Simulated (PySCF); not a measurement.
## Computed properties of C4H7ClSi, SMILES [SiH3][C@@H]1C=C(Cl)C1

C4H7ClSi, SMILES C1C(=C[C@H]1[SiH3])Cl. Geometry: B3LYP-D3(BJ)/def2-SVP. The structure was generated by enumeration; whether it is a known compound was not checked. One conformer was computed; it need not be the lowest. All values are computed for the isolated molecule unless a solvent is named; none is compared with measurement here.

**Structure.** All 33 harmonic modes at B3LYP-D3(BJ)/def2-SVP (PySCF) are real, so it is a minimum. With heavy atoms numbered as in [SiH3:1][C@@H:2]1[CH:3]=[C:4]([Cl:5])[CH2:6]1, the shortest bond between them is C3–C4 at 1.343 Å and the longest Si1–C2 at 1.895 Å.

**Vibrations.** The strongest infrared lines (harmonic, unscaled, degenerate partners summed) lie at 929 cm⁻¹ (257 km/mol, H 85 %, Si 10 %), 2213 cm⁻¹ (114 km/mol, H 98 %), 2218 cm⁻¹ (111 km/mol, H 97 %). The softest mode is at 86 cm⁻¹ and the zero-point energy is 57.9 kcal/mol.

**Electronic structure.** ωB97X/def2-TZVP (PySCF) places the frontier levels at -9.28 and 2.01 eV, a gap of 11.29 eV, and gives a dipole moment of 1.38 D and a mean polarisability of 84.1 bohr³. PBE/def2-TZVP (PySCF) at the same geometry gives -5.91 and -1.10 eV, so its gap is 6.48 eV narrower. An orbital gap is neither the optical nor the fundamental gap.

**Excitations.** TDDFT-M06-2X/def2-SVPD (PySCF) has S1 at 6.34 eV (196 nm, f = 0.238, bright); the most intense of the 10 singlets computed lies at 6.34 eV (f = 0.24). T1 (TDA) is at 4.37 eV. TDDFT-PBE/def2-SVPD (PySCF) puts S1 at 5.66 eV. No vertical singlet excitation falls in the visible range (under 3.1 eV).

**NMR.** GIAO shifts at KT2/pcSseg-1 (PySCF) (non-relativistic, atoms alike by connectivity averaged): ¹³C from 29.8 to 135.8 ppm against TMS; ¹H from 2.8 to 6.2 ppm against TMS; ²⁹Si at -63.6 ppm against TMS. Without spin–orbit terms, shifts of atoms bonded to Cl or Br come out too high.

**Solvation.** SMD-M06-2X/6-31G* (PySCF) gives 0.7 kcal/mol in water, -4.2 kcal/mol in toluene, -4.1 kcal/mol in ethylethanoate (1 M in both phases, gas-phase geometry).
